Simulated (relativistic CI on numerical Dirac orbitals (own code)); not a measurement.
Hs46+: q coefficients and field-shift factors

Method of calculation: Dirac-Coulomb-Breit CI, orbitals from a KLI potential per configuration, derivatives by finite differences, unscaled Slater integrals, QED left out (own radial code, finite nucleus).

Configurations in the expansion (outside the closed core [Kr] 4d10): 4f¹⁴5s², 4f¹⁴5s5p, 4f¹⁴5p², 4f¹⁴5s5d, 4f¹⁴5s5f, 4f¹⁴5d², 4f¹²5s²5p², 4f¹⁴5p5d. Levels of other configurations are missing.

With x = (α/α₀)² − 1 an excitation energy changes as ω = ω₀ + qx; K = 2q/ω₀ is the relative enhancement. Terms are leading LS components, so labels can repeat. The field-shift factor is F = δν/δ⟨r²⟩ for the transition from the lowest level.

Lowest level 4f¹⁴5s² ¹S0.

```csv
Level,ω₀ (cm⁻¹),q (cm⁻¹),K,F (GHz/fm²)
4f¹⁴5s5p ³P°0,764461,219400,0.574,-17800
4f¹⁴5s5p ³P°1,824393,240100,0.583,-17900
4f¹⁴5p² ³P0,1721813,486500,0.565,-35800
4f¹⁴5s5p ³P°2,2515105,3.131e+06,2.49,-22300
4f¹⁴5s5p ¹P°1,2623958,3.097e+06,2.36,-22000
4f¹⁴5p² ³P1,3414622,3.359e+06,1.97,-40200
4f¹⁴5p² ¹D2,3426766,3.355e+06,1.96,-39600
4f¹⁴5s5d ³D1,3833461,3.207e+06,1.67,-22100
4f¹⁴5s5d ³D2,3864599,3.21e+06,1.66,-22300
4f¹⁴5s5d ³D3,4138066,3.538e+06,1.71,-22000
4f¹⁴5s5d ¹D2,4191781,3.526e+06,1.68,-22300
4f¹⁴5p5d ³F°2,4642902,3.46e+06,1.49,-40100
4f¹⁴5p5d ³D°1,4757457,3.435e+06,1.44,-40100
```

At this charge energies of transitions that change n are usually good to better than 1 %, and those within a shell (Δn = 0) to a few per cent.
